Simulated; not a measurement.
The input (input.yaml):

```yaml
crystal:
  periodic: [false, false, false]
  atoms:
    - { symbol: Sn, position_ang: [0.356198, -0.06241, -0.507539] }
    - { symbol: H, position_ang: [0.603353, -0.089241, 1.405701] }
    - { symbol: H, position_ang: [1.751878, 0.157764, 0.476573] }
    - { symbol: Cl, position_ang: [-0.945349, 1.905408, -0.50854] }
    - { symbol: H, position_ang: [-0.66218, -1.364722, -0.084795] }
basis:
  gaussian: { orbitals: def2-mTZVP }
hamiltonian:
  xc: pbe0
  dispersion: d4
phonons: {}
```

Run as:

```bash
$ dft run input.yaml --threads 2 --pin off --max-ram 3072MiB --backend cpu --events-out ev --progress --plain --runs-dir out
```

Hardware: 2 threads of Arm Neoverse V1, on a shared host.

Problem. Roughly how long does this run take, and how much memory?

Solution. 30 s, with a peak of 0.13 GiB, for 0 ionic steps.
